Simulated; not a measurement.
Input (RPA@PBE/def2-TZVPP):

Input:
```yaml
crystal:
  periodic: [false, false, false]
  atoms:
    - {symbol: Zn, position_ang: [-0.34635109, -0.19918104, -0.27335905]}
    - {symbol: C, position_ang: [1.09346963, 0.62883710, 0.86302549]}
    - {symbol: H, position_ang: [1.56320467, -0.22494741, 1.34319911]}
    - {symbol: H, position_ang: [0.54464400, 1.28148225, 1.53608599]}
    - {symbol: H, position_ang: [1.72186619, 1.14587364, 0.14333342]}
basis:
  gaussian:
    orbitals: def2-TZVPP
hamiltonian:
  xc: pbe
total_charge: 1
magnetization: {spin_polarized: false}
correlation: {method: rpa, electrons: outside_noble_gas}
```

Output:

```
WARN dft: RAYON_NUM_THREADS=1 ignored (pool sized by the plan → 1); use --threads N
Functional definition: PBE
integrals: 0.12 GiB planned
864 factors; integrals over basis functions are off by at most 8.3e-4 eV
mean field: 0.58 GiB planned
mean field evaluation 1: about -49459.5620 eV, gradient 1.2e2 eV
mean field evaluation 2: about -49459.5575 eV, gradient 1.2e2 eV
mean field evaluation 4: about -49484.9360 eV, gradient 4.1e1 eV
mean field evaluation 8: about -49488.9345 eV, gradient 1.4e0 eV
mean field evaluation 16: about -49488.9365 eV, gradient 3.0e-5 eV
mean field -49488.93648611 eV, -1818.6848710586 hartree, gradient 3.4e-6 eV, S^2 0.000000; 0 other end points of the search recorded, 0 dependent functions left out
10 core orbitals not correlated
reference -49445.93693797 eV, -1817.1046668104 hartree; 9, 9 occupied and 118, 118 virtual orbitals, 864 factors
Total energy: -49470.82029284 eV, -1818.0191132355 hartree
```
